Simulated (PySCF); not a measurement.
The vertical singlet excitations below were computed for one of the candidates. Method used: TDDFT wB97X-D/def2-SVPD, vertical, gas phase, core orbitals frozen in the response (PySCF 2.14.0, density-fitted response routines). Geometries: GFN2-xTB, one conformer each.

```
state  λ (nm)       f
   S1   206.5  0.0001
   S2   165.9   0.021
   S3   160.9  0.0048
   S4   156.6   0.058
   S5   147.1  0.0053
   S6   143.4   0.028
   S7   142.7   0.093
   S8   140.4  0.0015
```

Task: Which structure fits?
A. `NCC#CC=O`
B. `COCCC(=O)O`
C. `C=C/N=C/C#CCN`

Result: B. Its S1, at 6.01 eV, is the highest among the candidates; the nearest of the others has S1 at 4.22 eV. S1 is HOMO-1→LUMO (96%). Löwdin shares by element: HOMO oxygen 60% or more, carbon 20% or more, hydrogen 5% or more (atoms not listed hold the other 16%); LUMO carbon 48% or more, oxygen 42% or more. At the same level the other candidates give, for their lowest levels:
- `NCC#CC=O`: 314 nm (f 0.000); 261 nm (f 0.000); 217 nm (f 0.151); 202 nm (f 0.000); 182 nm (f 0.123); T1 3.40 eV; HOMO -9.53, LUMO -0.18 eV
- `C=C/N=C/C#CCN`: 294 nm (f 0.000); 256 nm (f 0.000); 252 nm (f 0.812); 200 nm (f 0.000); 197 nm (f 0.001); T1 2.86 eV; HOMO -8.56, LUMO -0.14 eV

Shape of the structure used: `[CH3:1][O:2][CH2:3][CH2:4][C:5](=[O:6])[OH:7]`: C1–O2–C3–C4 180°, O2–C3–C4–C5 180°, C3–C4–C5–O6 0°, H–O7–C5–C4 180°.
Triplets come from the Tamm–Dancoff approximation.

Cost: 3 timed runs behind this (TDDFT wB97X-D/def2-SVPD; inputs of 11 to 16 atoms) took 28 to 57 s of wall time each, on one thread of Arm Neoverse V1 (where recorded). Some hosts were shared with other jobs.
